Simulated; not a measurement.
Results of a calculation; reference values are marked as such.
F3+, 6 electrons, occupied as [He] 2s2 2p2.

Level of theory: Dirac Kohn-Sham, PBEsol, spin-unpolarised, spherical densities, finite nucleus; open shells fill j = l - 1/2 first; Fermi nuclear charge, rms radius 2.8976 fm (a radial shooting solver on a logarithmic mesh with Libxc functionals).

Energy parts (Ry):
part                      energy
total                 -190.22675
kinetic                190.24640
electron-nucleus      -426.66385
Hartree                 62.35702
exchange-correlation   -16.16632

Orbitals (lengths in bohr, moments of r in powers of bohr; <r^-3> diverges for s and p1/2; r(90%) holds 90 % of the orbital's charge):
orbital  occ.  eigenvalue (Ry)  <r^-3>  <1/r>  r(90%)     <r>
1s1/2       2        -54.31168       -  8.623   0.316  0.1763
2s1/2       2         -6.68207       -  1.660    1.37  0.8778
2p1/2       2         -5.33831       -  1.569    1.37  0.8281
2p3/2       0         -5.33092   11.95  1.566    1.37  0.8292

The highest occupied level is 2p1/2 at -72.631 eV. For comparison, the ionisation energy in NIST's Atomic Spectra Database is 87.18 eV (semi-empirical). In exact Kohn-Sham theory the highest level is minus the ionisation energy, but local and semilocal functionals leave it too shallow, through self-interaction and a potential that decays too fast; potentials with the right tail come closer. The electron density at the nucleus is 470.8 e/bohr^3.

Beside tabulated values, note that spin-unpolarised runs miss the spin-polarisation part of the exchange energy of open shells.

The run behind this took 0.08 s (wall time) on one thread (processor not recorded).
